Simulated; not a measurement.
Reactions of `CC[NH][SbH2]`.

Computed with an electronic-structure code on PBE0-D4/def2-TZVP structures; ΔE is electronic, products minus reactants. CCSD(T)/CBS adds triple-zeta CCSD(T) − MP2 to the extrapolated MP2 energy (def2 sets, frozen cores). This one scheme is used for every species. Functionals use def2-TZVPP. B3LYP here is the variant with VWN-RPA as its local correlation; programs differ in this. Elements past krypton have def2 core potentials. For I, Sb outer-core shells are correlated without core-valence functions, which leaves a few kJ/mol of doubt a bond. One conformer a species, not always the lowest. Close contacts that the SMILES don't draw, and that count in the energies: O···B 1.68 Å in `BCO`; O···B 1.67 Å in `BC(O)CC`.

```csv
reaction,CCSD(T)/CBS(def2) (kcal/mol)
`CC[NH][SbH2]` + H₂ → stibine + `CCN`,-7.7
`CC[NH][SbH2]` + HI → `[SbH2][I]` + `CCN`,?
`CC[NH][SbH2]` + `BCO` → `BC(O)CC` + `[NH2][SbH2]`,-10.5
`CC[NH][SbH2]` + `C#CO` → `C#C[O][SbH2]` + `CCN`,-7.7
`CC[NH][SbH2]` + CH₄ → `[CH3][SbH2]` + `CCN`,?
`CC[NH][SbH2]` → `C[CH](N)[SbH2]`,?
`CC[NH][SbH2]` + `[SiH3]CS` → `[SiH3][CH](S)[SbH2]` + `CCN`,0.2
`CC[NH][SbH2]` + `FCCl` → `[Cl][SbH2]` + `CCNCF`,-26.3
`CC[NH][SbH2]` + propane → `CC[CH2][SbH2]` + `CCN`,2.1
`CC[NH][SbH2]` + tert-butylamine → `CCNC(C)(C)C` + `[NH2][SbH2]`,2.8
```

(1) Fill in the missing values. (Estimate.)

Largest T1 diagnostic: 0.015, for `C#C[O][SbH2]`.

Answers

(1) Computed: `CC[NH][SbH2]` + HI → `[SbH2][I]` + `CCN`: -25.6 kcal/mol; `CC[NH][SbH2]` + CH₄ → `[CH3][SbH2]` + `CCN`: +3.6 kcal/mol; `CC[NH][SbH2]` → `C[CH](N)[SbH2]`: +3.1 kcal/mol.

Wall times of runs on species here (2 to 22 atoms): PBE0-D4/def2-TZVPP single point (23 runs), 0.05 to 6.5 s each on 2 to 4 threads, plus one NVIDIA H100 GPU for one of the runs; PBE0-D4/def2-TZVP vibrational analysis (18 runs), 0.15 s to 5.1 min each on 2 to 4 threads. They ran on various AMD EPYC, Arm Neoverse and Intel Xeon processors (where recorded). Some hosts and some GPUs were shared with other jobs. The program was a development build.
